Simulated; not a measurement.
Results of a calculation; reference values are marked as such.
Bk, 97 electrons, occupied as [Hg] 5f9 6p5 7s2 7p1 (not the ground configuration).

Code: a radial shooting solver on a logarithmic mesh with Libxc functionals. Model: scalar-relativistic Kohn-Sham, BLYP, spin-unpolarised, spherical densities, finite nucleus; Fermi nuclear charge, rms radius 5.82 fm (estimated from 0.836 A^(1/3) + 0.57 fm).

Energy parts (Ry):
part                        energy
total                  -64097.0893
kinetic                 77085.4088
electron-nucleus      -163786.8816
Hartree                 23646.0819
exchange-correlation    -1041.6984

Orbitals (lengths in bohr, moments of r in powers of bohr; r(90%) holds 90 % of the orbital's charge):
orbital,occ.,eigenvalue (Ry),<1/r>,r(90%),<r^4>
1s,2,-9707.282,135.3,0.0235,1.471e-07
2s,2,-1853.245,31.93,0.0828,0.00001959
2p,6,-1510.285,25.86,0.0819,0.00001886
3s,2,-476.0485,11.71,0.201,0.0006890
3p,6,-381.9973,10.02,0.212,0.0008567
3d,10,-306.7548,9.237,0.200,0.0006664
4s,2,-125.1960,5.128,0.420,0.01355
4p,6,-94.53087,4.448,0.460,0.01932
4d,10,-65.90265,4.016,0.487,0.02389
4f,14,-36.39873,3.677,0.495,0.02527
5s,2,-28.66244,2.355,0.847,0.2279
5p,6,-18.93121,2.014,0.966,0.3825
5d,10,-9.30651,1.685,1.15,0.7542
5f,9,-0.63393,1.113,1.95,7.433
6s,2,-4.36973,1.001,1.88,5.504
6p,5,-2.08910,0.7789,2.40,14.51
6d,0,-0.25893,0.4446,4.59,200.1
7s,2,-0.42958,0.3488,5.26,330.2
7p,1,-0.13095,0.2287,8.19,1950

The highest occupied level is 7p at -1.782 eV. The configuration is held as typed, so some empty levels lie below it. The electron density at the nucleus is 1.055e+07 e/bohr^3 (large components only). The density falls to 0.001 e/bohr^3 at r = 5.44 bohr.

Time and hardware: the calculation behind this took 0.27 s on one thread (processor not recorded).
